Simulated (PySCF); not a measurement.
**Heavy-atom effects in `[O]=[Mo-](=[O])(=[O])[OH]`, [HMoO4]-**

Geometry:
```csv
atom,x (Å),y (Å),z (Å)
Mo1,0.158,0.308,0.285
O2,0.139,0.235,2.000
O3,1.765,0.434,-0.313
O4,-0.765,1.642,-0.286
O5,-0.625,-1.330,-0.397
H6,-0.609,-1.384,-1.358
```

Total charge -1.

[PySCF 2.14 with density-fitted X2C routines: GIAO shieldings; PBE0/pcJ-1 (dyall-v2z on Mo), isolated molecule, finite nuclei, structure from PBE0-D3(BJ)/def2-SVP]

Equivalent atoms are averaged.

Isotropic shieldings, Schrödinger Hamiltonian:
```csv
atoms,σ (ppm)
Mo1,-918
O2/O3/O4,-536.9
O5,224.2
H6,29.79
```

(1) How do these values change with scalar relativity and with spin–orbit coupling?

(2) How much does spin–orbit coupling lower the total energy, and what happens to the HOMO–LUMO gap?

Results:

(1) 
| atoms | place against the nearest atom past Zn | scalar change | spin change | σ, full (ppm) |
| --- | --- | --- | --- | --- |
| Mo1 | itself | +174 | +414 | -330 |
| O2/O3/O4 | bonded | +49.3 | +4.7 | -482.9 |
| O5 | bonded | +5.6 | +3.8 | 233.6 |
| H6 | 2 bonds away | +0.03 | +0.11 | 29.93 |

Scalar change: spin-free X2C less non-relativistic. Spin change: spin–orbit X2C less spin-free X2C; at a heavy nucleus it also holds the spin-dependent field terms, which shield all compounds of the element alike (a few ppm at F already). At H6 (2 bonds away): shielded by 0.11 ppm, so its chemical shift falls against a spin-free estimate.

(2) With screened-nuclear spin–orbit coupling the energy falls by 7.1 eV, nearly all of it in the cores of the heavy atoms; the gap stays at 6.87 eV.

Timing: 3 timed runs behind this (PBE0/pcJ-1 Mo:dyall-v2z NMR shielding; inputs of 6 atoms) took 42 s to 3.3 min of wall time each, on one thread of Arm Neoverse V2. The hosts were shared with other jobs.
